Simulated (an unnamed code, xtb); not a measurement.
One start, two levels: C3H8Ge2 (intended: SMILES [GeH3][CH2][C]1=[CH][GeH2]1), all coordinates scaled by 0.85.

```xyz
13

Ge     0.7582     1.3543    -0.8490
C     -0.3850     0.1658    -0.9647
C     -0.4603    -0.4582     0.1342
C     -1.1352    -0.7140     1.1406
Ge     0.2518    -1.3852     1.1403
H      1.9241     0.8105    -0.5649
H      0.4200     2.1926     0.1094
H      0.8372     1.9994    -1.9948
H     -1.2208     0.5540    -1.1643
H     -0.1456    -0.4347    -1.6511
H     -1.9264    -0.5870     1.5957
H      0.0811    -2.6847     1.0077
H      1.0008    -0.8129     2.0607
```
Charge 0, spin multiplicity 1.

With GFN2-xTB as run in xtb the first stationary point (minimum) lies 14.19 eV below the start; it ends as a complex of C3H6Ge + GeH2 (closest contact C4···Ge5 2.6 Å); point group C1.

Problem. What does PBE0/def2-TZVP, restricted as run in the unnamed code give from the same start?

Solution. A different structure: the first stationary point (minimum) lies 12.41 eV below the start; the intended bonds are there; point group C1.
Bond lengths (Å): Ge1–C2 1.974, Ge1–H6 1.537, Ge1–H7 1.537, Ge1–H8 1.539, C2–C3 1.471, C2–H9 1.095, C2–H10 1.093, C3–C4 1.325, C3–Ge5 1.922, C4–Ge5 1.905, C4–H11 1.084, Ge5–H12 1.532, Ge5–H13 1.532; angles (°): C2–Ge1–H6 109.8, C2–Ge1–H7 109.5, C2–Ge1–H8 109.3, H6–Ge1–H7 109.4, H6–Ge1–H8 109.3, H7–Ge1–H8 109.5, Ge1–C2–C3 110.8, Ge1–C2–H9 108.1, Ge1–C2–H10 106.6, C3–C2–H9 111.4, C3–C2–H10 111.3, H9–C2–H10 108.5, C2–C3–C4 139.5, C2–C3–Ge5 151.4 (the first ones only). PBE0: Another start of this set ends 0.290 eV lower at this level ([CH3][GeH2][C]1=[CH][GeH2]1; C1).
PBE0: The multiplicity was held at 1; other spin states were not compared, and one may lie lower. Bonds are judged by distance (1.2 times the sum of covalent radii, 1.32 for bridging hydrogen, 1.5 where pieces are held stiffly; atoms across a flat four-ring of two O, N, S or halogen bridges, and doubly bridged s-block atoms, are not joined).
